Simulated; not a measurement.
Al2(mu-OMe)2(Cl)4 (C2H6Al2Cl4O2), SMILES C[O][Al]([Cl])[Cl].C[O][Al]([Cl])[Cl] (of the two monomers; the molecule is their bridged dimer), neutral, multiplicity 1.

Geometry optimised at PBE-D3(BJ)/def2-SVP. The isomer is the one that the SMILES or the coordinates give; other isomers of the formula were not compared. Other conformers were not sampled.

Two levels are set side by side: PBE/def2-SVPD and PBE0/def2-SVPD. Energy differences of separate SCF runs at the same geometry; the states with an electron removed or added have multiplicity 2 and 2. Differences are taken from unrounded values.

```
quantity                            PBE
---------------------------------  ----
vertical ionisation energy (eV)    9.87
vertical singlet–triplet gap (eV)  6.09
```

Task: These are the PBE values. What does PBE0 give? (Estimate from the structure and the level; the computed values follow.)

Result: 
| quantity | PBE0 | PBE minus PBE0 |
|---|---|---|
| vertical ionisation energy (eV) | 10.68 | -0.80 |
| vertical singlet–triplet gap (eV) | 7.17 | -1.08 |
